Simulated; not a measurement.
## Nudged elastic band run: ClH3Sn

Input:

```yaml
crystal:
  periodic: [false, false, false]
  atoms:
    - { symbol: Sn, position_ang: [-0.125941, -0.075913, 0.110328] }
    - { symbol: Cl, position_ang: [1.503198, 0.906017, -1.316334] }
    - { symbol: H, position_ang: [-0.807748, -1.392106, -0.768194] }
    - { symbol: H, position_ang: [-1.282057, 1.155889, 0.450355] }
    - { symbol: H, position_ang: [0.712648, -0.593887, 1.523846] }
basis:
  gaussian: { orbitals: def2-SVP }
hamiltonian:
  xc: pbe
  dispersion: d4
neb:
  order_check: false
  images: 4
  f_tol: 0.05
  max_iterations: 60
  climbing: false
  final_atoms:
    - { symbol: Sn, position_ang: [-0.78500832, -0.29986125, 0.9840092] }
    - { symbol: Cl, position_ang: [0.76199124, -0.0609613, -1.50650813] }
    - { symbol: H, position_ang: [0.20539829, -1.05898299, -2.12808866] }
    - { symbol: H, position_ang: [-0.9834309, 1.48484968, 0.84668272] }
    - { symbol: H, position_ang: [0.8011497, -0.06504415, 1.80390586] }
  initial_path:
    images:
      - { positions_ang: [[-0.125941, -0.075913, 0.110328], [1.503198, 0.906017, -1.316334], [-0.807748, -1.392106, -0.768194], [-1.282057, 1.155889, 0.450355], [0.712648, -0.593887, 1.523846]] }
      - { positions_ang: [[-0.32295031, -0.2059048, 0.28738736], [1.35847229, 0.65351649, -1.40772235], [-0.51864217, -1.22298528, -1.08107231], [-1.23572455, 1.21659155, 0.58963783], [0.71894474, -0.44121795, 1.61177047]] }
      - { positions_ang: [[-0.51995961, -0.3358966, 0.46444672], [1.21374659, 0.40101598, -1.4991107], [-0.22953635, -1.05386457, -1.39395062], [-1.1893921, 1.2772941, 0.72892067], [0.72524147, -0.28854891, 1.69969493]] }
      - { positions_ang: [[-0.65177307, -0.38068625, 0.63918296], [1.06550524, 0.20762032, -1.53714553], [-0.02690709, -0.98723997, -1.66592955], [-1.12966688, 1.34308624, 0.80818621], [0.74294181, -0.18278034, 1.7557069]] }
      - { positions_ang: [[-0.7183907, -0.34027375, 0.81159608], [0.91374824, 0.07332951, -1.52182683], [0.0892456, -1.02311148, -1.8970091], [-1.05654889, 1.41396796, 0.82743447], [0.77204576, -0.12391224, 1.77980638]] }
      - { positions_ang: [[-0.78500832, -0.29986125, 0.9840092], [0.76199124, -0.0609613, -1.50650813], [0.20539829, -1.05898299, -2.12808866], [-0.9834309, 1.48484968, 0.84668272], [0.8011497, -0.06504415, 1.80390586]] }
```

Run as:

```bash
$ dft run input.yaml --threads 1 --pin off --max-ram 2048MiB --backend cpu --events-out ev --progress --plain --runs-dir out
```

Output, in part (warnings, iteration lines, the closing report on the highest movable image, with atoms numbered from 0):

```
NEB end point (image 0): max|allowed force component| = 6.088e-3 eV/Å (the criterion of neb.relax_end_points is 1.000e-2)
NEB end point (image 5): max|allowed force component| = 7.476e-3 eV/Å (the criterion of neb.relax_end_points is 1.000e-2)
NEB iter   1: max|band force component| = 1.963e0 eV/Å  barrier→ = 1.9975 eV  barrier← = 0.7502 eV  Δτ_max = 0.2000 Å  (139 SCF iters)
NEB iter   2: max|band force component| = 9.099e-1 eV/Å  barrier→ = 1.6080 eV  barrier← = 0.3607 eV  Δτ_max = 0.2000 Å  (112 SCF iters)
NEB iter   3: max|band force component| = 4.973e-1 eV/Å  barrier→ = 1.5148 eV  barrier← = 0.2676 eV  Δτ_max = 0.0618 Å  (101 SCF iters)
NEB iter   4: max|band force component| = 1.361e-1 eV/Å  barrier→ = 1.5230 eV  barrier← = 0.2758 eV  Δτ_max = 0.0206 Å  (101 SCF iters)
NEB iter   5: max|band force component| = 3.534e-2 eV/Å  barrier→ = 1.5184 eV  barrier← = 0.2712 eV  Δτ_max = 0.0000 Å  (189 SCF iters)
Total energy: -18392.39574728 eV, -675.9080768991 hartree
Atom 0 at    -0.586836    -0.336229     0.559337 Å, force    -0.294520    -0.181682     0.270692 eV/Å
Atom 1 at     1.028920     0.154043    -1.696354 Å, force    -0.133058    -0.208036    -0.068480 eV/Å
Atom 2 at     0.014608    -0.798672    -1.283619 Å, force     0.342895     0.161154    -0.410198 eV/Å
Atom 3 at    -1.200977     1.314742     0.699472 Å, force     0.085838     0.075641     0.123697 eV/Å
Atom 4 at     0.744385    -0.333884     1.721166 Å, force    -0.001155     0.152923     0.084290 eV/Å
Dipole moment:    -0.159197    -0.149816     0.059753 e Å
```

The forces met the threshold. No image climbed, so the highest image needn't sit at the top of the path. The orbitals stay closed-shell, which can raise the energy where a bond breaks towards radicals; this wasn't checked here.

Final band (atoms are numbered from 1 in the order of the input):

```
image  path coordinate (Å)  energy (kJ/mol)  Sn1–H3 (Å)  Cl2–H3 (Å)
    0                 0.00              0.0        1.72        3.30
    1                 0.58             35.1        1.70        2.70
    2                 1.17            136.3        1.73        2.06
    3                 1.75            146.5        1.99        1.45
    4                 2.33            127.4        2.67        1.31
    5                 2.92            120.3        3.35        1.30
```

Time of the run: 29 s on 1 CPU thread of a shared host.
